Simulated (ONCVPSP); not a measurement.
## Building the ONCV potential for francium (PBEsol, non-relativistic).

* Element: Fr (Z = 87)
* Generator: ONCVPSP 4.0.1
* Type: optimised norm-conserving Vanderbilt (ONCV)
* Functional: PBEsol
* Relativity: non-relativistic
* Frozen core: [Rn]
* Valence charge: 1
* Reference configuration: 7s1
* Partial waves: 7s: rc 3.80 bohr, ncon 3, nbas 7, qcut 1.4 1/bohr, 2 projectors, debl 1.6 Ha; p scattering state at 0.23 Ha: rc 3.65 bohr, ncon 3, nbas 6, qcut 2.2 1/bohr, 1 projector; d scattering state at 0.06 Ha: rc 3.05 bohr, ncon 4, nbas 8, qcut 3.7 1/bohr, local
* Local potential: the d channel
* Core correction: polynomial model core, fcfact 0.15

(1) Is a potential produced?

Results:

(1) No. ONCVPSP 4.0.1 stopped with "ERROR pspot: first pseudo wave function has node, program will stop": the optimised pseudo-wave of the first projector has a node, so the radial equation cannot be inverted for a potential. It happened in the p channel.

Time and hardware: the ONCVPSP run behind this lasted 0.98 s of wall time on one thread (processor not recorded).
